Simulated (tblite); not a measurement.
C3HClF5 (doublet state).
Numbering: `[F:1][C:2]([F:3])([F:4])[C:5]([F:6])([F:7])[CH:8][Cl:9]` (hydrogens: H10 on C8)

Geometry (GFN2-xTB, Å), atoms numbered from 1 in this order:
```
atom  x, y, z in Å
F1    -2.1468   -0.4528   -0.5696
C2    -1.1072   -0.2436    0.2278
F3    -1.3830    0.8198    0.9870
F4    -0.9952   -1.2957    1.0368
C5     0.2030   -0.0114   -0.5880
F6    -0.0745    0.8592   -1.5857
F7     0.4738   -1.2032   -1.2206
C8     1.3363    0.4933    0.2136
Cl9    1.6831   -0.1496    1.7157
H10    2.0194    1.1885   -0.2397
```

Computed values, GFN2-xTB/tblite, gas phase, harmonic and unscaled. The method is semi-empirical: single wavenumbers can be off by several per cent or more. One conformer, not necessarily the lowest. Open shells enter through the occupations alone, without spin polarisation, and single modes of such species can be off by tens of per cent.

Harmonic wavenumbers (cm⁻¹): 25.2, 55.9, 123.6, 175.8, 207.5, 251.1, 313.8, 342.1, 364.6, 419.8, 464.1, 530.1, 571.4, 584.7, 718.5, 895.8, 927.8, 1044.2, 1102.7, 1108.1, 1120.9, 1176.1, 1228.7, 3121.0.

A = 1878, B = 1197, C = 988.7 MHz; mass 166.969 u (most abundant isotopes); point group C1, symmetry number 1; spin multiplicity 2.

Question: Zero-point energy?

Answer: ½Σν̃ = 8437 cm⁻¹ = 100.93 kJ/mol.

Question: Give the ideal-gas entropy at 298.15 K and 1 bar in the rigid-rotor, harmonic-oscillator model (classical rotation).

Answer: Translation 172.68, rotation 122.84, vibration 116.01, spin (R ln 2) 5.76: S = 417.3 J/(mol K).

Question: And Cp and H(298.15 K) − H(0)?

Answer: Cp = 140.15 J/(mol K), of which vibrations give 106.90 (their classical limit is 24 R = 199.5); H(298.15 K) − H(0) = 27.21 kJ/mol without the zero-point energy, 17.30 from vibrations.

Question: Blend soft modes into free rotors: weight 1/[1 + (100 cm⁻¹/ν̃)⁴] for the oscillator and the rest for a rotor with moment μB/(μ + B), μ = h/(8π²ν), B = 10⁻⁴⁴ kg m². What vibrational entropy results?

Answer: 103.00 J/(mol K) in place of 116.01, which changes −T·S at 298.15 K by +3.88 kJ/mol.

Question: Which modes carry the vibrational entropy at 298.15 K?

Answer: 25.2 cm⁻¹: 25.84; 55.9 cm⁻¹: 19.23; 123.6 cm⁻¹: 12.73; 175.8 cm⁻¹: 9.93; 207.5 cm⁻¹: 8.64; 251.1 cm⁻¹: 7.21 J/(mol K); the other 18 give 32.43 together.

Hindered rotation and anharmonicity are outside this model. Other conformers, if any are populated, would add a mixing term that is left out. The structure is chiral; the term R ln 2 for an equal mix with its mirror image is left out.

Cost: the GFN2-xTB harmonic vibrations run behind this (10 atoms in its input) took 0.29 s on one thread of Arm Neoverse V1, with a peak memory of 0.17 GiB. The host was shared, so the time is rough.
